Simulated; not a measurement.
Here is a job for the program: neutral SO2 with one S–O bond stretched to 2.2 times its length, with equal numbers of spin-up and spin-down electrons. The search for a lower state is off, so the solution's stability isn't checked.
Input:
```yaml
crystal:
  periodic: [false, false, false]
  atoms:
    - {symbol: S, position_ang: [0.01393578, -0.00400644, 0.37782868]}
    - {symbol: O, position_ang: [-0.03321683, 1.22242899, -0.36419754]}
    - {symbol: O, position_ang: [-0.00496336, -2.66690769, -1.31460602]}
basis:
  gaussian:
    orbitals: def2-SVP
hamiltonian:
  xc: pbe0
scf: {lower_state_search: off}
magnetization: {spin_polarized: true}
```

Task: What <S^2> does PBE0/def2-SVP give?

Result: 1.868 (a broken-symmetry solution; a pure singlet would have 0)

Task: What number of basis functions does PBE0/def2-SVP give?

Result: 46
